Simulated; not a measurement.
Results of a calculation; reference values are marked as such.
Coulomb parameter of the 5f shell of the berkelium ion Bk+ in the model configuration [Rn] 5f9 7s1, as a second difference U = [E(n + 0.25) + E(n - 0.25) - 2 E(n)] / (0.25)^2 with all orbitals relaxed. "Bare": the charge of the atom changes with n. "Screened": the 7s shell takes up the change at fixed total charge, which measures U(5f,5f) + U(7s,7s) - 2 U(5f,7s). Level of theory: scalar-relativistic Kohn-Sham, r2SCAN, spin-unpolarised, spherical densities, finite nucleus; meta-GGA in the generalised Kohn-Sham scheme; Fermi nuclear charge, rms radius 5.82 fm (estimated from 0.836 A^(1/3) + 0.57 fm) (a radial shooting solver on a logarithmic mesh with Libxc functionals).

| case | configuration | E - E(n) (eV) |
|---|---|---|
| start | [Rn] 5f9 7s1 | 0.000 |
| bare +0.25 | [Rn] 5f9.25 7s1 | -2.150 |
| bare -0.25 | [Rn] 5f8.75 7s1 | 2.906 |
| screened +0.25 | [Rn] 5f9.25 7s0.75 | -0.164 |
| screened -0.25 | [Rn] 5f8.75 7s1.25 | 0.371 |

U(bare) = 12.095 eV, U(screened by 7s) = 3.324 eV, against the Slater integral F0(5f,5f) = 20.325 eV with frozen orbitals.

Cost: 5 timed runs behind this took 0.12 to 0.17 s of wall time each (median 0.13 s), on one thread (processor not recorded).
